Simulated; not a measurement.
Coupled-cluster diagnostics for Si(tBu)H3 (C₄H₁₂Si).

Geometry of the singlet (r2SCAN-D4/def2-SVP):

```xyz
17

C    -0.090    0.001   -0.061
C     0.303   -0.019   -1.546
C    -0.891    1.276    0.247
C    -0.938   -1.237    0.268
Si    1.490   -0.019    1.007
H    -0.602   -0.012   -2.180
H     0.908    0.861   -1.823
H     0.881   -0.922   -1.806
H    -0.314    2.189    0.022
H    -1.199    1.322    1.304
H    -1.810    1.306   -0.368
H    -1.241   -1.258    1.329
H    -0.399   -2.174    0.052
H    -1.862   -1.238   -0.339
H     1.136    0.006    2.461
H     2.340    1.175    0.702
H     2.288   -1.256    0.731
```

Correlated methods freeze 9 core orbitals. Another isomer (singlet) lies 1.45 eV lower at PBE0-D4/def2-TZVP; other spin states weren't run for this one.

(1) Estimate the CCSD(T) correlation energy, the shares of MP2 and (T), T1 and the reference's ⟨S²⟩ for: charge 0, singlet, own geometry in def2-SVP; and the rough time on 4 threads of Arm Neoverse V2 on a shared host.

## Answers

(1) 
| state | basis | correlation (eV) | MP2 share (%) | (T) share (%) | T1 | ⟨S²⟩ (pure) | wall time |
| --- | --- | --- | --- | --- | --- | --- | --- |
| charge 0, singlet, own geometry | def2-SVP | -21.644 | 87.3 | 2.9 | 0.008 | 0.00 (0.00) | 12 s |
Customary marks for T1 are 0.02 (closed shells), 0.045 (open shells) and about 0.05 (3d metals). T1 stays under 0.02 throughout.
